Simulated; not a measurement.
Reactions of `[CH3][Al-]1([CH3])[O]C=CC=[O+]1`.

Isolated molecules relaxed with PBE0-D4/def2-TZVP; ΔE leaves out vibrations. CBS: MP2 limit from def2 TZ/QZ plus the TZ coupled-cluster correction, frozen cores. This one scheme is used for every species. Double bonds are as drawn, so ΔE can hold a change between cis and trans. For Li outer-core shells are correlated without core-valence functions, which leaves a few kJ/mol of doubt a bond. One conformer a species, not always the lowest. Close contacts that the SMILES don't draw, and that count in the energies: Cl···Al 2.50 Å in `[CH3][Al]([CH3])[CH2]Cl`.

(1) Order these by ΔE at CCSD(T)/CBS, lowest first. (Best estimate.)
A. `[CH3][Al-]1([CH3])[O]C=CC=[O+]1` + `CCl` → `[CH3][Al]([CH3])[CH2]Cl` + `O=C/C=C\O`
B. `[CH3][Al-]1([CH3])[O]C=CC=[O+]1` + `N=C=O` → `[CH3][Al]([CH3])[N]=C=O` + `O=C/C=C\O`
C. `[CH3][Al-]1([CH3])[O]C=CC=[O+]1` + `[SiH3][Al]([Cl])[Cl]` → `[CH3][Al-]1([Cl])[O]C=CC=[O+]1` + `[CH3][Al]([SiH3])[Cl]`
D. `[CH3][Al-]1([CH3])[O]C=CC=[O+]1` + `BC` → `B[CH2][Al]([CH3])[CH3]` + `O=C/C=C\O`
E. `[CH3][Al-]1([CH3])[O]C=CC=[O+]1` + NH₃ → `N/C=C/C=O` + `[CH3][Al]([CH3])[OH]`
F. `[CH3][Al-]1([CH3])[O]C=CC=[O+]1` + `[Li][OH]` → `[Li-]1[O]C=CC=[O+]1` + `[CH3][Al]([CH3])[OH]`

Largest T1 diagnostic: 0.018, for `O=C/C=C\O`.

Results:

(1) F (-38.2 kJ/mol), C (-17.5 kJ/mol), B (+101.2 kJ/mol), E (+118.6 kJ/mol), D (+217.6 kJ/mol), A (+248.9 kJ/mol).

Wall-clock times of runs on species here: PBE0-D4/def2-TZVP vibrational analysis (13 runs), 5.5 s to 4.7 min each. They ran on 2 to 4 threads of AMD EPYC 7R13 or Arm Neoverse V2 (where recorded), plus one NVIDIA H100 GPU for one of the runs. Some shared hosts and GPUs; development build.
